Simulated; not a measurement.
```yaml
crystal:
  periodic: [false, false, false]
  atoms:
    - {symbol: B, position_ang: [-1.785756, 1.612922, -0.729701]}
    - {symbol: B, position_ang: [-0.985293, 0.094470, -0.833597]}
    - {symbol: Si, position_ang: [0.172881, -0.373594, 0.779733]}
    - {symbol: C, position_ang: [1.816621, -1.126765, 0.116564]}
    - {symbol: H, position_ang: [-2.754375, 1.748979, 0.104965]}
    - {symbol: H, position_ang: [-1.206270, 2.526144, -0.774047]}
    - {symbol: H, position_ang: [-1.127880, -0.635465, -1.778410]}
    - {symbol: H, position_ang: [-0.603826, -1.552888, 1.207907]}
    - {symbol: H, position_ang: [0.327810, 0.687948, 1.831880]}
    - {symbol: H, position_ang: [1.756976, -1.801594, -0.388642]}
    - {symbol: H, position_ang: [2.413648, -1.280116, 0.974370]}
    - {symbol: H, position_ang: [2.430638, -0.285926, -0.425882]}
basis:
  gaussian: {orbitals: "6-31G*", point_charges: [{charge: 2.00, position_ang: [6.437, -0.285, 0.451]}]}
magnetization: {spin_polarized: true, initial_magnetization: 10}
hamiltonian: {xc: {name: r2SCANh}, dispersion: d3bjatm}
scf: {lower_state_search: off}
```

```sh
$ dft run in.yaml --threads 2 --pin off --events-out ev --progress --plain --max-ram 4352MiB
```

Shortened log:

```
Functional definition: r2SCANh
846 factors; integrals over basis functions are off by at most 6.3e-4 eV
mean field evaluation 1: about -10339.9196 eV, gradient 5.0e1 eV
mean field evaluation 2: about -10172.0677 eV, gradient 1.2e2 eV
mean field evaluation 4: about -10352.7397 eV, gradient 2.3e1 eV
mean field evaluation 8: about -10359.3522 eV, gradient 3.6e-1 eV
mean field evaluation 16: about -10359.5481 eV, gradient 1.0e-2 eV
mean field -10359.54811070 eV, -380.7063711143 hartree, gradient 2.8e-6 eV, S^2 30.011120; 0 other end points of the search recorded, 0 dependent functions left out
reference -10359.54812384 eV, -380.7063715973 hartree; 24, 14 occupied and 56, 66 virtual orbitals, 846 factors
Total energy: -10359.61611076 eV, -380.7088700705 hartree
Checks for a lower state left out: stability, starts, cluster_reference, orbital_swaps, neighbouring_geometries, increment
```

Q: What is wrong with this run?

A: The spin is set far too high for this molecule. The run converged. The result belongs to that input, not to the molecule as meant.
